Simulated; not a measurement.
Cr III, configuration [Ar] 3d4 (the NIST ground configuration).

Calculated with a radial shooting solver on a logarithmic mesh with Libxc functionals: non-relativistic Kohn-Sham, exchange-only PBE, spin-polarised, spherical densities, point nucleus; open shells are filled with parallel spins first.

Energy parts (hartree):
| part | energy |
|---|---|
| total | -1042.37598 |
| kinetic | 1042.37598 |
| electron-nucleus | -2461.98863 |
| Hartree | 424.17662 |
| exchange | -46.93995 |

Orbitals (lengths in bohr, moments of r in powers of bohr; r(max) is where P^2 peaks):
\begin{tabular}{lrrrrrr}
orbital & occ. & eigenvalue (hartree) & <r^4> & <r^2> & r(max) & <1/r> \\ \hline
1s up & 1 & -215.1535 & 0.00007806 & 0.005527 & 0.04224 & 23.52 \\
1s down & 1 & -215.1543 & 0.00007805 & 0.005527 & 0.04224 & 23.52 \\
2s up & 1 & -24.93025 & 0.01881 & 0.1037 & 0.2462 & 4.973 \\
2s down & 1 & -24.86870 & 0.01865 & 0.1033 & 0.2460 & 4.983 \\
2p up & 3 & -21.29374 & 0.01441 & 0.08398 & 0.1988 & 4.920 \\
2p down & 3 & -21.24753 & 0.01424 & 0.08356 & 0.1986 & 4.928 \\
3s up & 1 & -3.45806 & 1.449 & 0.9454 & 0.7823 & 1.556 \\
3s down & 1 & -3.28882 & 1.475 & 0.9515 & 0.7828 & 1.550 \\
3p up & 3 & -2.44709 & 2.048 & 1.082 & 0.7980 & 1.432 \\
3p down & 3 & -2.28038 & 2.125 & 1.097 & 0.7990 & 1.425 \\
3d up & 4 & -0.86273 & 8.816 & 1.911 & 0.8138 & 1.090 \\
3d down & 0 & -0.70968 & 11.51 & 2.141 & 0.8234 & 1.056 \\
4s up & 0 & -0.69243 & 103.6 & 8.272 & 2.375 & 0.4833 \\
4p up & 0 & -0.50576 & 200.4 & 11.45 & 2.790 & 0.4076 \\
\end{tabular}

The highest occupied level is 3d up at -23.476 eV. Virial ratio -V/T = 2.00000. The spin density at the nucleus is -0.914 e/bohr^3 (1s -0.007, 2s -1.396, 3s 0.489), a Fermi contact field of -47.9 T. The electron density at the nucleus is 9323 e/bohr^3.

Cost: the run behind this needed 0.12 s of wall time on one thread (processor not recorded).
